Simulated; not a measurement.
Results of a calculation; reference values are marked as such.
The mendelevium ion Md2+, configuration [Rn] 5f13 (the NIST ground configuration).

Level of theory: scalar-relativistic Kohn-Sham, BLYP, spin-unpolarised, spherical densities, finite nucleus; Fermi nuclear charge, rms radius 5.89 fm (estimated from 0.836 A^(1/3) + 0.57 fm) (a radial shooting solver on a logarithmic mesh with Libxc functionals).

Energy parts (eV):
| part | energy |
|---|---|
| total | -968972.55 |
| kinetic | 1190555.31 |
| electron-nucleus | -2498770.89 |
| Hartree | 354533.30 |
| exchange-correlation | -15290.27 |

Orbitals (lengths in bohr, moments of r in powers of bohr):
| orbital | occ. | eigenvalue (eV) | <r^2> |
|---|---|---|---|
| 1s | 2 | -146235.7 | 0.0001987 |
| 2s | 2 | -28386.76 | 0.002930 |
| 2p | 6 | -22714.47 | 0.002774 |
| 3s | 2 | -7383.260 | 0.01883 |
| 3p | 6 | -5841.374 | 0.02105 |
| 3d | 10 | -4691.431 | 0.01770 |
| 4s | 2 | -1987.508 | 0.08520 |
| 4p | 6 | -1485.871 | 0.1023 |
| 4d | 10 | -1047.710 | 0.1106 |
| 4f | 14 | -607.3825 | 0.1041 |
| 5s | 2 | -468.4821 | 0.3455 |
| 5p | 6 | -306.9969 | 0.4482 |
| 5d | 10 | -156.2840 | 0.6042 |
| 5f | 13 | -20.1758 | 1.443 |
| 6s | 2 | -76.5877 | 1.689 |
| 6p | 6 | -40.0832 | 2.806 |
| 6d | 0 | -13.0879 | 8.286 |
| 7s | 0 | -16.1818 | 11.30 |

The highest occupied level is 5f at -20.176 eV. Summed over all electrons, <r^2> = 52.10 bohr^2, which gives a Langevin (diamagnetic) susceptibility term of -41.3 x 10^-6 cm^3/mol.

Run on one thread of a shared host, so times are rough (Arm Neoverse N1): 0.25 s of CPU time, 0.25 s wall, 16 iterations on 2338 mesh points.
